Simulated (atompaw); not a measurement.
**Cutoff test, curium, PAW (atompaw)**

* Element: Cm
* Generator: atompaw 4.2.0.5
* Type: PAW
* Functional: PBE
* Relativity: scalar-relativistic
* Frozen core: [Xe] 4f14 5d10
* Valence charge: 18
* Reference configuration: 5f7 6s2 6p6 6d0 7s0 7p0 (charge +3)
* Partial waves: 6s (bound): rc 2.30 bohr; 7s (bound, empty): rc 2.00 bohr; 6p (bound): rc 2.00 bohr; 7p (bound, empty): rc 2.30 bohr; 6d (bound, empty): rc 2.30 bohr; 6d channel at -0.7 Ry: rc 2.30 bohr; 5f (bound): rc 0.95 bohr; 5f channel at 2.55 Ry: rc 0.95 bohr
* Local potential: ultrasoft scheme with l = 4 at 0 Ry, radius 2.15 bohr
* Core correction: smooth core density matched at 2.00 bohr
* Augmentation charge: besselshape compensation charge, radius 2.20 bohr; PAW radius 2.30 bohr; waves and projectors: custom rrkj vanderbiltortho

The pseudo-atom Hamiltonian at the reference potential is diagonalised in spherical Bessel functions j_l(qr) that vanish at 20 bohr, with q² up to the cutoff. All-electron valence levels (Ry): 6s -5.8874, 7s -1.7105, 6p -3.6495, 7p -1.2213, 6d -1.6987, 5f -2.2565.

**Question.** How do the lowest levels (Ry) of each channel move with the cutoff, and are there ghosts?

**Answer.**

```tsv
cutoff (Ry)	s #1	s #2	p #1	p #2	p #3	d #1	d #2	f #1	Σ f·Δε (mRy)
8	-5.8735	-1.6916	-3.5607	-1.1636	-0.5897	-1.6360	-0.7126	-0.7345	11216.1
18	-5.8872	-1.7098	-3.6481	-1.2172	-0.6103	-1.6983	-0.7308	-0.8846	9613.0
35	-5.8874	-1.7104	-3.6494	-1.2212	-0.6122	-1.6987	-0.7309	-0.9771	8957.6
55	-5.8874	-1.7105	-3.6495	-1.2212	-0.6122	-1.6987	-0.7309	-1.2229	7236.6
80	-5.8874	-1.7105	-3.6495	-1.2212	-0.6122	-1.6987	-0.7309	-1.9560	2104.7
120	-5.8874	-1.7105	-3.6495	-1.2212	-0.6122	-1.6987	-0.7309	-2.2390	123.3
200	-5.8874	-1.7105	-3.6495	-1.2212	-0.6122	-1.6987	-0.7309	-2.2557	6.5
350	-5.8874	-1.7105	-3.6495	-1.2212	-0.6122	-1.6987	-0.7309	-2.2566	0.3
400	-5.8874	-1.7105	-3.6495	-1.2212	-0.6122	-1.6987	-0.7309	-2.2567	0.0
```

Result: no extra level below or beside the all-electron valence levels (s, p, d, f tested); 10 mRy is reached at 160 Ry and 1 mRy at 260 Ry.

Time and hardware: the atompaw run behind this took 11 s of wall time on one thread (processor not recorded).
